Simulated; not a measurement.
Species: Tl3+. Configuration: [Xe] 4f14 5d9 6d1 (not the ground configuration).

All-electron calculation, Dirac Kohn-Sham, SOGGA, spin-unpolarised, spherical densities, finite nucleus; open shells fill j = l - 1/2 first; Fermi nuclear charge, rms radius 5.4759 fm. Program: a radial shooting solver on a logarithmic mesh with Libxc functionals.

Energy parts (hartree):
part                       energy
total                 -20274.1918
kinetic                23470.3196
electron-nucleus      -51111.2037
Hartree                 7741.1127
exchange-correlation    -374.4203

Orbitals (lengths in bohr, moments of r in powers of bohr; r(90%) holds 90 % of the orbital's charge):
| orbital | occ. | eigenvalue (hartree) | r(90%) | small-component weight |
|---|---|---|---|---|
| 1s1/2 | 2 | -3139.912 | 0.0299 | 9.51e-02 |
| 2s1/2 | 2 | -559.7899 | 0.107 | 2.19e-02 |
| 2p1/2 | 2 | -537.6594 | 0.0934 | 2.20e-02 |
| 2p3/2 | 4 | -461.7969 | 0.105 | 1.94e-02 |
| 3s1/2 | 2 | -134.6595 | 0.261 | 7.35e-03 |
| 3p1/2 | 2 | -124.6242 | 0.252 | 7.30e-03 |
| 3p3/2 | 4 | -107.7605 | 0.275 | 6.55e-03 |
| 3d3/2 | 4 | -91.10555 | 0.248 | 6.44e-03 |
| 3d5/2 | 6 | -87.50257 | 0.255 | 6.24e-03 |
| 4s1/2 | 2 | -31.12391 | 0.562 | 2.52e-03 |
| 4p1/2 | 2 | -26.79173 | 0.571 | 2.42e-03 |
| 4p3/2 | 4 | -22.68827 | 0.620 | 2.13e-03 |
| 4d3/2 | 4 | -15.59480 | 0.646 | 1.93e-03 |
| 4d5/2 | 6 | -14.82896 | 0.662 | 1.86e-03 |
| 5s1/2 | 2 | -6.18028 | 1.25 | 6.66e-04 |
| 4f5/2 | 6 | -5.66846 | 0.740 | 1.49e-03 |
| 4f7/2 | 8 | -5.49930 | 0.750 | 1.46e-03 |
| 5p1/2 | 2 | -4.71871 | 1.35 | 5.81e-04 |
| 5p3/2 | 4 | -3.96521 | 1.48 | 4.92e-04 |
| 5d3/2 | 4 | -1.93890 | 1.92 | 3.16e-04 |
| 5d5/2 | 5 | -1.84875 | 1.98 | 2.98e-04 |
| 6s1/2 | 0 | -1.44235 | 3.01 | 1.30e-04 |
| 6p1/2 | 0 | -1.09769 | 3.50 | 9.78e-05 |
| 6p3/2 | 0 | -0.99474 | 3.81 | 8.34e-05 |
| 6d3/2 | 1 | -0.60155 | 5.27 | 4.58e-05 |
| 6d5/2 | 0 | -0.59115 | 5.35 | 4.48e-05 |

The highest occupied level is 6d3/2 at -16.369 eV. The configuration is held as typed, so some empty levels lie below it. The electron density at the nucleus is 2.519e+06 e/bohr^3.

The run behind this took 0.18 s (wall time) on one thread (processor not recorded).
